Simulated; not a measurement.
Results of a calculation; reference values are marked as such.
All-electron atom: the caesium ion Cs+ in [Kr] 4d9.75 5s2 5p6 6s0.25 (fractional occupations, a model configuration). Level of theory: scalar-relativistic Kohn-Sham, PBE, spin-unpolarised, spherical densities, finite nucleus; Fermi nuclear charge, rms radius 4.8041 fm (a radial shooting solver on a logarithmic mesh with Libxc functionals).

X-ray form factor f0, the Fourier transform of the density (f0(0) = 54):

sin(theta)/lambda (1/angstrom),f0 (electrons)
0.05,53.021
0.1,50.513
0.15,47.251
0.2,43.845
0.25,40.659
0.3,37.837
0.4,33.173
0.5,29.351
0.6,26.078
0.8,21.088
1,17.887
1.25,15.145
1.5,12.806
2,8.857

Timing: the run behind this took 0.12 s on one thread (processor not recorded).
